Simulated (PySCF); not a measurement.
Al(H)2(OH)(HOMe) (CH₇AlO₂), SMILES OC.[OH][AlH2] (of its parts, which are bonded in the computed structure), neutral, multiplicity 1. Atoms are numbered in the order given.

```xyz
11

Al    -1.0804    -0.0065    -0.4327
H     -2.2443    -0.3429     0.6064
H     -1.1155    -0.6598    -1.8907
O     -0.3264     1.5568    -0.2650
H     -0.7529     2.2835     0.1970
C      1.6768    -0.4477     0.8031
O      0.5143    -1.0357     0.1886
H      1.9352    -0.9978     1.7200
H      1.4020     0.5906     1.0207
H      2.5221    -0.4524     0.0994
H      0.7336    -1.8188    -0.3348
```
Charge 0, spin multiplicity 1.

Coordinates come from a B3LYP-D3(BJ)/def2-SVP optimisation. The structure was generated by enumeration; whether it is a known compound was not checked.

Method: PBE0/def2-TZVP (PySCF).

ESP charges are fitted to the potential on shells at 1.4 to 2.0 van der Waals radii. Atomic charges (e):

```tsv
atom	IAO	ESP fit
Al1	0.83	0.74
H2	-0.26	-0.31
H3	-0.26	-0.30
O4	-0.87	-0.77
H5	0.35	0.39
C6	-0.22	-0.10
O7	-0.47	-0.39
H8	0.16	0.09
H9	0.19	0.13
H10	0.16	0.11
H11	0.39	0.41
```
